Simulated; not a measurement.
`C=CC(O)F` and `OC(F)[SiH2]Br` differ in one atom or group.

PBE0-D4/def2-TZVP geometries, multiplicity 1. Each molecule was computed in one conformer, which needn't be the lowest.

Scalar relativity is left out up to krypton.

```csv
property,`C=CC(O)F`
HOMO energy (B3LYP/def2-TZVPP) / eV,-8.09
size of the dipole moment (PBE/def2-TZVPP) / D,1.97
LUMO energy (ωB97M-V/def2-TZVPP) / eV,1.71
HOMO energy (PBE/def2-TZVPP) / eV,-7.15
LUMO energy (PBE0/def2-TZVPP) / eV,-0.42
size of the dipole moment (B3LYP/def2-TZVPP) / D,2.10
```

Q: What does the change do to each property? (An estimate is asked.)

A: The calculation gave: 
```json
{"property": "HOMO energy (B3LYP/def2-TZVPP) / eV", "`OC(F)[SiH2]Br`": "-8.13", "shift": "-0.04"}
{"property": "size of the dipole moment (PBE/def2-TZVPP) / D", "`OC(F)[SiH2]Br`": "1.47", "shift": "-0.50"}
{"property": "LUMO energy (ωB97M-V/def2-TZVPP) / eV", "`OC(F)[SiH2]Br`": "1.64", "shift": "-0.07"}
{"property": "HOMO energy (PBE/def2-TZVPP) / eV", "`OC(F)[SiH2]Br`": "-6.97", "shift": "0.18"}
{"property": "LUMO energy (PBE0/def2-TZVPP) / eV", "`OC(F)[SiH2]Br`": "-0.21", "shift": "0.21"}
{"property": "size of the dipole moment (B3LYP/def2-TZVPP) / D", "`OC(F)[SiH2]Br`": "1.43", "shift": "-0.67"}
```

With PBE0 the HOMO falls by 0.05 eV and the LUMO rises by 0.21 eV, so the gap widens by about 0.26 eV. PBE moves the HOMO by 0.18 eV and ωB97M-V by 0.01 eV. Dipoles are sizes alone; their direction can turn.

B3LYP here is the variant with VWN-RPA as its local correlation; programs differ in this.

Spin–orbit coupling is left out; it splits and shifts lone-pair levels of the heavy atoms by tenths of an eV.

Positive LUMOs are unbound, so they and the gaps depend on the basis.

Wall times of runs on species here (9 to 10 atoms): PBE0-D4/def2-TZVPP single point (2 runs), 1.6 to 2.8 s each; wB97M-V/def2-TZVPP single point (2 runs), 7 to 10 s each; PBE0-D4/def2-TZVP relaxation (2 runs), 18 to 35 s each. They ran on 4 threads of Arm Neoverse V2. The hosts were shared, and the program was a development build.
